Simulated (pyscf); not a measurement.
Structures and frequencies: ωB97X-D3(BJ)/def2-SVP in PySCF.

Question: How much does it cost (ΔH, 298 K, ωB97M-D3(BJ)/def2-TZVP) to split H₂C=C(CH₃)–CH(CH₃)–CH=O at its C–C bond into H₂C=C•–CH₃ + H₃C–CH•–CH=O?

Answer: C–C to H₂C=C•–CH₃ + H₃C–CH•–CH=O: 85.7 kcal/mol. The 7 functionals that were run give +74.7 (r²SCAN) to +86.1 kcal/mol (ωB97X-D3(BJ)). The radicals are drawn with the spin at the cut bond; how far it spreads was not checked. H₂C=C(CH₃)–CH(CH₃)–CH=O lies 8.5 kcal/mol over its isomer cyclic C₆H₁₀O (SMILES OC1CC=CCC1), and others may lie lower still (electronic energy, ωB97M-D3(BJ)). H₂C=C•–CH₃ lies 20.3 kcal/mol over its isomer •H₂C–CH=CH₂, and others may lie lower still (electronic energy, ωB97M-D3(BJ)). Other isomers of H₃C–CH•–CH=O were not searched in full and may lie lower.
